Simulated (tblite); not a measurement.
Species: C4H10O2Si2.
Atom-mapped SMILES: `[CH3:1][CH2:2][O:3][Si@@H:4]([OH:5])[C:6]#[C:7][SiH3:8]` (hydrogens: H9, H10, H11 on C1; H12, H13 on C2; H14 on Si4; H15 on O5; H16, H17, H18 on Si8)

Structure used (GFN2-xTB), in Å, numbered top down from 1:
```
atom  x, y, z in Å
C1    -2.856    1.068   -0.106
C2    -1.905   -0.050    0.294
O3    -1.426   -0.690   -0.852
Si4   -0.107   -1.630   -1.001
O5    -0.007   -1.991   -2.576
C6     1.369   -0.681   -0.381
C7     2.289   -0.023    0.052
Si8    3.704    0.980    0.690
H9    -2.331    1.798   -0.717
H10   -3.685    0.664   -0.682
H11   -3.244    1.560    0.781
H12   -1.066    0.355    0.873
H13   -2.425   -0.785    0.921
H14   -0.213   -2.918   -0.327
H15   -0.276   -1.356   -3.235
H16    4.610    1.273   -0.424
H17    4.391    0.205    1.727
H18    3.169    2.226    1.249
```

Calculated harmonic vibrations of the isolated species, GFN2-xTB (tblite), most abundant isotopes, no scaling. Against measured fundamentals such values can be off by several per cent, at times by over 20. Modes of hydrogen on silicon can be 10 to 20 % off. One conformer, not necessarily the lowest. The optimisation stopped once no atom felt more than 0.01 eV/Å.

Lowest wavenumbers of the output (negative numbers stand for imaginary wavenumbers):
```
mode    cm-1
  1     -23.2
  2      18.6
  3      46.1
  4      84.9
  5     102.1
  6     122.7
  7     166.3
  8     188.2
  9     205.7
 10     227.9
```

Problem. Is this structure a minimum?

Solution. Not by this Hessian. 1 mode is imaginary beyond 20i (23i cm⁻¹), so at this level the point lies at or near a first-order saddle. The curvature is small, so loose convergence or finite differences may be the whole cause.

Problem. Which atoms move in the imaginary mode?

Solution. 23i: H17 (Si–H hydrogen) 33 %, H16 (Si–H hydrogen) 33 %, H18 (Si–H hydrogen) 32 %. These are shares of the mass-weighted motion.

Problem. What is the remedy?

Solution. Step along that mode in both directions, optimise again with tighter thresholds and repeat the frequencies. The zero-point energy of this point (78.2 kcal/mol) counts the 47 real modes alone, and thermal corrections from it aren't those of a minimum.

On one thread, Arm Neoverse N1 (aarch64) (shared host), this took 1.2 s. This covers the Hessian and the dipole derivatives.
